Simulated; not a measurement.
Species: Ca V. Configuration: [Ne] 3s2 3p3 4f1 (not the ground configuration).

All-electron calculation, Dirac Kohn-Sham, LDA (Slater exchange, VWN5 correlation), spin-unpolarised, spherical densities, point nucleus; open shells are shared between the two j in proportion to 2j + 1. Program: a radial shooting solver on a logarithmic mesh with Libxc functionals.

Energy parts (eV):
part                      energy
total                 -18265.726
kinetic                18402.306
electron-nucleus      -42404.270
Hartree                 6611.173
exchange-correlation    -874.934

Orbitals (lengths in bohr, moments of r in powers of bohr; <r^-3> diverges for s and p1/2; r(max) is where P^2 peaks):
| orbital | occ. | eigenvalue (eV) | <r^2> | <r^-3> | <r> | r(max) |
|---|---|---|---|---|---|---|
| 1s1/2 | 2 | -4013.770 | 0.007975 | - | 0.07700 | 0.05039 |
| 2s1/2 | 2 | -485.3218 | 0.1570 | - | 0.3642 | 0.3002 |
| 2p1/2 | 2 | -409.7897 | 0.1308 | - | 0.3250 | 0.2445 |
| 2p3/2 | 4 | -406.0786 | 0.1326 | 185.5 | 0.3276 | 0.2465 |
| 3s1/2 | 2 | -107.3803 | 1.318 | - | 1.074 | 0.9560 |
| 3p1/2 | 1 | -87.4886 | 1.455 | - | 1.120 | 0.9795 |
| 3p3/2 | 2 | -86.9812 | 1.469 | 25.48 | 1.126 | 0.9846 |
| 3d3/2 | 0 | -57.0576 | 1.735 | 2.340 | 1.207 | 0.9643 |
| 3d5/2 | 0 | -57.0063 | 1.739 | 2.324 | 1.208 | 0.9654 |
| 4s1/2 | 0 | -38.9325 | 6.938 | - | 2.485 | 2.341 |
| 4f5/2 | 0.428571 | -19.2749 | 12.29 | 0.07232 | 3.300 | 2.918 |
| 4f7/2 | 0.571429 | -19.2737 | 12.29 | 0.07227 | 3.301 | 2.919 |

The highest occupied level is 4f7/2 at -19.274 eV. The configuration is held as typed, so some empty levels lie below it. Summed over all electrons, <r^2> = 20.44 bohr^2, which gives a Langevin (diamagnetic) susceptibility term of -16.2 x 10^-6 cm^3/mol. The density falls to 0.001 e/bohr^3 at r = 4.15 bohr.

Run on one thread of a shared host, so times are rough (Arm Neoverse N1): 0.13 s of CPU time, 0.13 s wall, 13 iterations on 2476 mesh points.
